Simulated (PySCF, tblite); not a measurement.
Isomers of C2H9FSi2, one GFN2-xTB conformer each. Single-point energies are computed at PBE0/pcSseg-1 (PySCF, gas phase, no added dispersion term), electronic only.

Question: Rank them by PBE0/pcSseg-1 energy, lowest first (kJ/mol).
A. `[CH3:1][C@H:2]([SiH3:3])[SiH2:4][F:5]` with C1–C2–Si4–F5 -56°
B. `[F:1][CH2:2][CH2:3][SiH2:4][SiH3:5]` with F1–C2–C3–Si4 57°, C2–C3–Si4–Si5 -65°
C. `C[Si](C)(F)[SiH3]`

Answer: C (0.0), A (65.6), B (236.2).

As drawn, the lowest has an Si–F bond, which the highest lacks. GFN2-xTB itself gives, in the same order: 43.3, 0.0, 194.8. GFN2-xTB puts C[C@H]([SiH3])[SiH2]F lowest instead; measured from each level's own lowest isomer, the values differ by up to 65.6 kJ/mol (C[C@H]([SiH3])[SiH2]F: 0.0 against 65.6).

Which frontier levels, dipoles and rotational constants go with these structures?

| SMILES | HOMO (eV, PBE0/pcSseg-1) | LUMO (eV) | dipole (D) | A, B, C (MHz) |
| --- | --- | --- | --- | --- |
| C[Si](C)(F)[SiH3] | -8.23 | -0.04 | 1.83 | 3311, 1961, 1853 |
| C[C@H]([SiH3])[SiH2]F | -8.43 | 0.07 | 1.49 | 5343, 1646, 1351 |
| FCC[SiH2][SiH3] | -8.35 | 0.12 | 1.92 | 3863, 2015, 1443 |

What happens when harmonic zero-point energies from GFN2-xTB frequencies are added?

```
               SMILES  ZPE (kJ/mol)  electronic (kJ/mol)  with ZPE (kJ/mol)
    C[Si](C)(F)[SiH3]         262.2                  0.0                0.0
C[C@H]([SiH3])[SiH2]F         256.5                 65.6               59.8
      FCC[SiH2][SiH3]         254.6                236.2              228.6
```

The zero-point energies span 7.6 kJ/mol. The order is unchanged.

Wall time of the runs with 14 atoms in the input: PBE0/pcSseg-1 NMR shielding in PySCF (3 runs), 21 to 30 s each. They ran on one thread of Arm Neoverse N1 or Arm Neoverse V1. Each time covers all that its run computed. The hosts were shared with other jobs.
